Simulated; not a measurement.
Nudged elastic band run: Cl3HSi

The input (input.yaml):

```yaml
crystal:
  periodic: [false, false, false]
  atoms:
    - { symbol: Si, position_ang: [-0.261974, -0.880931, -1.09805] }
    - { symbol: Cl, position_ang: [1.79208, -1.272034, -1.079354] }
    - { symbol: Cl, position_ang: [-0.945058, -2.227989, 0.348332] }
    - { symbol: H, position_ang: [-0.632043, 2.601065, 0.566108] }
    - { symbol: Cl, position_ang: [0.046995, 1.77989, 1.262864] }
magnetization:
  spin_polarized: true
basis:
  gaussian: { orbitals: def2-SVP }
hamiltonian:
  xc: hf
neb:
  order_check: false
  images: 7
  f_tol: 0.05
  max_iterations: 60
  final_atoms:
    - { symbol: Si, position_ang: [-0.06197999, 0.08264975, -0.06234258] }
    - { symbol: Cl, position_ang: [1.55391357, -0.53257267, -1.15534608] }
    - { symbol: Cl, position_ang: [-1.2642367, -1.52474233, 0.33153457] }
    - { symbol: H, position_ang: [-0.81075044, 1.08104879, -0.81530783] }
    - { symbol: Cl, position_ang: [0.58305355, 0.89361747, 1.70136193] }
  initial_path:
    images:
      - { positions_ang: [[-0.261974, -0.880931, -1.09805], [1.79208, -1.272034, -1.079354], [-0.945058, -2.227989, 0.348332], [-0.632043, 2.601065, 0.566108], [0.046995, 1.77989, 1.262864]] }
      - { positions_ang: [[-0.24458427, -0.71663844, -0.95415573], [1.74985821, -1.15769288, -1.08182733], [-0.98430009, -2.11246692, 0.34883556], [-0.60425151, 2.26453549, 0.38403302], [0.08327766, 1.72226376, 1.30301448]] }
      - { positions_ang: [[-0.22719454, -0.55234589, -0.81026146], [1.70763641, -1.04335177, -1.08430065], [-1.02354218, -1.99694484, 0.34933911], [-0.57646002, 1.92800598, 0.20195804], [0.11956032, 1.66463751, 1.34316497]] }
      - { positions_ang: [[-0.2098048, -0.38805333, -0.66636719], [1.66541462, -0.92901065, -1.08677398], [-1.06278427, -1.88142276, 0.34984267], [-0.54866853, 1.59147648, 0.01988305], [0.15584299, 1.60701127, 1.38331545]] }
      - { positions_ang: [[-0.19241507, -0.22376077, -0.52247293], [1.62319282, -0.81466953, -1.08924731], [-1.10202635, -1.76590068, 0.35034623], [-0.52087705, 1.25494697, -0.16219193], [0.19212565, 1.54938502, 1.42346593]] }
      - { positions_ang: [[-0.1598063, -0.14715814, -0.40744034], [1.60587301, -0.74414532, -1.105772], [-1.14257894, -1.7056111, 0.34564331], [-0.59334539, 1.21147242, -0.3254709], [0.28985763, 1.38544313, 1.49293993]] }
      - { positions_ang: [[-0.12719753, -0.07055551, -0.29240775], [1.5885532, -0.6736211, -1.12229669], [-1.18313153, -1.64532151, 0.3409404], [-0.66581374, 1.16799788, -0.48874988], [0.3875896, 1.22150124, 1.56241393]] }
      - { positions_ang: [[-0.09458876, 0.00604712, -0.17737517], [1.57123338, -0.60309688, -1.13882139], [-1.22368411, -1.58503192, 0.33623749], [-0.73828209, 1.12452333, -0.65202886], [0.48532158, 1.05755936, 1.63188793]] }
      - { positions_ang: [[-0.06197999, 0.08264975, -0.06234258], [1.55391357, -0.53257267, -1.15534608], [-1.2642367, -1.52474233, 0.33153457], [-0.81075044, 1.08104879, -0.81530783], [0.58305355, 0.89361747, 1.70136193]] }
```

Command:

```bash
$ dft run input.yaml --threads 2 --pin off --max-ram 3072MiB --backend cpu --events-out ev --progress --plain --runs-dir out
```

Output, in part (warnings, iteration lines, the closing report on the highest movable image, with atoms numbered from 0):

```
NEB end point (image 0): max|allowed force component| = 6.613e-3 eV/Å (the criterion of neb.relax_end_points is 1.000e-2)
NEB end point (image 8): max|allowed force component| = 2.126e-3 eV/Å (the criterion of neb.relax_end_points is 1.000e-2)
NEB iter   1: max|band force component| = 2.601e0 eV/Å  barrier→ = 1.4991 eV  barrier← = 3.8847 eV  Δτ_max = 0.2000 Å  (491 SCF iters)
NEB iter   2: max|band force component| = 1.523e0 eV/Å  barrier→ = 1.4675 eV  barrier← = 3.8531 eV  Δτ_max = 0.1523 Å  (244 SCF iters)
NEB iter   3: max|band force component| = 3.275e0 eV/Å  barrier→ = 1.5003 eV  barrier← = 3.8858 eV  Δτ_max = 0.0710 Å  (232 SCF iters)
NEB iter   4: max|band force component| = 1.187e0 eV/Å  barrier→ = 1.4236 eV  barrier← = 3.8092 eV  Δτ_max = 0.1443 Å  (240 SCF iters)
NEB iter   5: max|band force component| = 1.472e0 eV/Å  barrier→ = 1.3208 eV  barrier← = 3.7064 eV  CI = image 5  Δτ_max = 0.1236 Å  (231 SCF iters)
NEB iter   6: max|band force component| = 1.265e0 eV/Å  barrier→ = 1.4671 eV  barrier← = 3.8527 eV  CI = image 5  Δτ_max = 0.0414 Å  (261 SCF iters)
NEB iter   7: max|band force component| = 2.477e-1 eV/Å  barrier→ = 1.4674 eV  barrier← = 3.8530 eV  CI = image 5  Δτ_max = 0.0450 Å  (220 SCF iters)
NEB iter   8: max|band force component| = 1.593e-1 eV/Å  barrier→ = 1.4529 eV  barrier← = 3.8385 eV  CI = image 5  Δτ_max = 0.0569 Å  (224 SCF iters)
NEB iter   9: max|band force component| = 3.938e-2 eV/Å  barrier→ = 1.4497 eV  barrier← = 3.8353 eV  CI = image 5  Δτ_max = 0.0000 Å  (673 SCF iters)
Total energy: -45375.02242359 eV, -1667.5013177721 hartree
Atom 0 at    -0.246380    -0.202234    -0.604440 Å, force     0.007909    -0.051908    -0.019203 eV/Å
Atom 1 at     1.663899    -0.750674    -1.089514 Å, force    -0.022858     0.002922     0.004615 eV/Å
Atom 2 at    -1.154538    -1.741511     0.391123 Å, force     0.011833     0.015038    -0.013741 eV/Å
Atom 3 at    -0.501221     1.268385    -0.105238 Å, force    -0.003039     0.011494     0.001734 eV/Å
Atom 4 at     0.238239     1.426036     1.407969 Å, force     0.006156     0.022454     0.026595 eV/Å
Dipole moment:    -0.210039    -0.091790    -0.461336 e Å
```

The run converged. Neighbouring images differ by up to 1.9 eV, so the band resolves the path poorly. A vibrational analysis at the climbing image gives one clearly imaginary mode, 964i cm⁻¹: a first-order saddle point.

Final band (atoms are numbered from 1 in the order of the input):

| image | path coordinate (Å) | energy (kJ/mol) | H4–Cl5 (Å) | Si1–H4 (Å) | Si1–Cl5 (Å) |
| --- | --- | --- | --- | --- | --- |
| 0 | 0.00 | 0.0 | 1.27 | 3.88 | 3.57 |
| 1 | 0.41 | 1.7 | 1.27 | 3.40 | 3.39 |
| 2 | 0.81 | 8.6 | 1.27 | 2.95 | 3.31 |
| 3 | 1.22 | 24.2 | 1.28 | 2.49 | 3.15 |
| 4 | 1.63 | 68.8 | 1.33 | 1.98 | 2.83 |
| 5 | 2.03 | 139.9 | 1.69 | 1.57 | 2.63 |
| 6 | 2.48 | -1.6 | 2.03 | 1.44 | 2.31 |
| 7 | 2.93 | -183.8 | 2.45 | 1.44 | 2.08 |
| 8 | 3.37 | -230.2 | 2.88 | 1.46 | 2.05 |

Time of the run: 58 s on 2 threads of Arm Neoverse V2, with other jobs on the host, peak memory 0.22 GiB.
